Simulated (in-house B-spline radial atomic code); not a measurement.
RPA and G0W0 for Cn5+, [Rn] 5f14 6d5 7s2, highest spin, as one setting changes: the share of exact exchange in the PBE hybrid start. A dash marks a level of low quasi-particle weight. Computed with an all-electron radial atomic-structure program (B-spline basis): all electrons, scalar-relativistic (spin-free one-electron X2C), finite nucleus, each spin shell either full or empty, empty states to l = 9 with an (l + 1/2)⁻⁴ tail; G0W0 by contour deformation at full frequency.

The configuration is carried over from the isoelectronic series.

Without the two-electron picture change, the correlation of inner shells comes somewhat too large for so heavy an element.

```csv
share of exact exchange in the PBE hybrid start,mean-field level (eV),G0W0 level (eV),RPA correlation (Eh)
0.6,-63.21,7s down -66.17,-10.271
0.7,?,?,?
0.8,-63.98,7s down -66.02,-10.155
0.9,?,?,?
1,-64.74,7s down -65.87,-10.051
```

Problem. What belongs in the row for 0.7?

Solution. mean-field level (eV): -63.59; G0W0 level (eV): 7s down -66.10; RPA correlation (Eh): -10.21.

Problem. What belongs in the row for 0.9?

Solution. mean-field level (eV): -64.36; G0W0 level (eV): 7s down -65.94; RPA correlation (Eh): -10.102.

Timing: 5 timed runs behind this needed 25 to 29 s of wall time each (median 26 s), on one thread (processor not recorded).
